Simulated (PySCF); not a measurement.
**Cost of response and excited-state runs on SMILES c1ccc2cc3cc4ccccc4cc3cc2c1, C18H12**

Geometry (Å), atoms numbered from 1 in this order:
```xyz
30

C    -4.811    0.935   -0.298
C    -4.882   -0.473   -0.178
C    -3.747   -1.214   -0.082
C    -2.467   -0.598   -0.099
C    -1.294   -1.330   -0.002
C    -0.037   -0.714   -0.020
C     1.153   -1.446    0.078
C     2.393   -0.828    0.059
C     3.606   -1.564    0.156
C     4.809   -0.934    0.135
C     4.881    0.474    0.015
C     3.746    1.216   -0.081
C     2.466    0.600   -0.064
C     1.293    1.332   -0.161
C     0.035    0.717   -0.143
C    -1.155    1.449   -0.240
C    -2.395    0.831   -0.221
C    -3.607    1.566   -0.318
H    -5.728    1.500   -0.372
H    -5.852   -0.948   -0.165
H    -3.795   -2.290    0.010
H    -1.348   -2.407    0.090
H     1.098   -2.522    0.172
H     3.546   -2.639    0.247
H     5.727   -1.500    0.210
H     5.851    0.950    0.002
H     3.794    2.292   -0.175
H     1.347    2.409   -0.252
H    -1.100    2.525   -0.332
H    -3.547    2.641   -0.409
```

PySCF with density fitting, on 1 thread of an Arm Neoverse V2, shared host. Command: `OMP_NUM_THREADS=1 python excited_run.py task.json out`

**Question.** How long does this run take, and how much memory?
- excited states, B3LYP/def2-SVP; Tamm-Dancoff; spin-orbit couplings; 6 states; 4 triplets; quadratic response for 4 states

**Answer.** 
```
           run           level  basis functions  wall time  peak memory (GiB)
excited states  B3LYP/def2-SVP              312    2.7 min                1.6
```
Times from a shared host are rough.
